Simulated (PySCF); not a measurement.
## Levels of Mt(96+) from EOM-EA-GCCSD

Reference: closed-shell Mt(97+), [Ne] 3s2; one electron is added. Calculated with PySCF 2.14, two-component X2C-1e with screened spin-orbit coupling, an even-tempered Gaussian basis (16 s from 17 bohr⁻², ratio 2.6; 15 p from 22 bohr⁻², ratio 2.6; 6 d from 23 bohr⁻², ratio 2.8; 4 f from 300 bohr⁻², ratio 2.8); frozen 1s2; the 46 highest virtual spinors dropped; of the others 54 kept and the rest restored at second order. No Breit or QED terms. Binding energies in eV.

```
level  Koopmans  second order  EOM-CCSD
3p1/2   18189.9       18190.7   18189.5
3p3/2   15575.3       15578.0   15578.3
3d5/2   14719.0       14717.5   14719.0
```

Electric-dipole lines between these computed levels:

```tsv
lower	upper	ΔE (eV)	vacuum wavelength (nm)
3p3/2	3d5/2	859.27	1.443
```

For comparison, the ionisation energy of Mt(96+) is 18200 ± 400 eV (theoretical estimate listed by NIST; NIST Atomic Spectra Database, ionization energies).

Only part of the computed levels is shown.
